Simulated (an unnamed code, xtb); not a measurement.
# Relative energy of two isomers of C3H5FMg

Structure X: `C/C=[CH]/[Mg][F]`, a singlet. Structure Y: `C/C=[CH]\[Mg][F]`, a singlet. Both are isolated molecules in the gas phase, relaxed with PBE-D3(BJ)/def2-SVP.

Energies in hartree; the thermal terms are from PBE-D3(BJ)/def2-SVP harmonic frequencies (ideal gas, rigid rotor, one conformer each, 600 K, 1 atm) and include the zero-point energy:

|  | X | Y |
| --- | --- | --- |
| E, CCSD(T)/def2-SVP | −416.056864 | −416.057033 |
| E, MP2/def2-SVP | −415.999659 | −415.999705 |
| E, MP2/def2-TZVPP | −416.639494 | −416.639678 |
| zero-point energy | 0.069008 | 0.068972 |
| H(600 K) − E | 0.091472 | 0.091285 |
| G(600 K) − E | −0.007204 | −0.007218 |

Question: Correct the CCSD(T) difference for the basis set by the MP2 change, then work out ΔE, ΔE₀, ΔH and ΔG for X → Y in kcal/mol (1 Eh = 627.51 kcal/mol) and the equilibrium ratio [Y]/[X].

Answer: 1. Differences Y − X: CCSD(T) −0.000169, MP2 in the small set −0.000046, MP2 in the large set −0.000184 Eh.
2. ΔE = −0.000169 + (−0.000184 − (−0.000046)) = −0.000307 Eh = −0.19 kcal/mol.
3. ΔE₀ = ΔE + ΔZPE = −0.000307 + (−0.000036) Eh = −0.22 kcal/mol.
4. ΔH = ΔE + (−0.000187) Eh = −0.31 kcal/mol.
5. ΔG = ΔE + (−0.000014) Eh = −0.20 kcal/mol, so ΔS = (ΔH − ΔG)/T = −0.8 J/(mol K).
6. kT = 1.9001 mEh, so K = [Y]/[X] = exp(−ΔG/kT) = exp(+0.17) ≈ 1.2.

The two are too close for this level to say which is favoured. An error of 1 kcal/mol in ΔG would change K by a factor of 2.3. Mirror images and further conformers aren't counted.

As drawn, both hold the same kinds of bond in the same numbers.

Other levels gave ΔE = −0.8 (PBE-D3(BJ)/def2-SVP); +0.3 (HF/def2-SVP); 0.0 (MP2/def2-SVP); −0.1 (CCSD(T)/def2-SVP) kcal/mol. The correlated steps freeze 5 core orbitals; the last core shell of Mg is correlated, in a basis made for valence electrons. Programs: unnamed code.
